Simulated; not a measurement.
Program: an electronic-structure code. Geometries: PBE0-D4/def2-TZVP. ΔE: electronic, gas phase. CCSD(T)/CBS is the MP2 limit (def2-TZVPP, def2-QZVPP) plus CCSD(T) − MP2 in def2-TZVPP, frozen cores. This one scheme is used for every species. Each species was taken in one conformer, which may not be the lowest.

Reaction (ligand exchange at a B–C bond): `CBO` + CH₃SH → `CSBO` + CH₄

```
species  CCSD(T)/CBS(def2) energy (Eh)
  `CBO`                     -141.08489
  CH₃SH                     -438.22835
 `CSBO`                     -538.87828
    CH₄                      -40.46206
```

Question: Work out ΔE.

Answer: ΔE = (-538.87828) + (-40.46206) − (-141.08489) − (-438.22835) = -0.02710 Eh = -0.74 eV.

Largest T1 diagnostic among the species: 0.013.

From BLYP to BHLYP (50 % exact exchange), in def2-TZVPP and without D4, ΔE moves by +0.04 eV. In def2-TZVPP, CCSD(T) changes the Hartree–Fock value by −0.10 eV (the triples alone add −0.04 eV) and MP2 changes it by −0.15 eV.

Wall-clock times of runs on species here: PBE0-D4/def2-TZVP vibrational analysis (4 runs), 1.7 s to 1.7 min each. They ran on 2 to 4 threads of Arm Neoverse V2 or Intel Xeon 6975P-C (where recorded). Some shared hosts; development build.
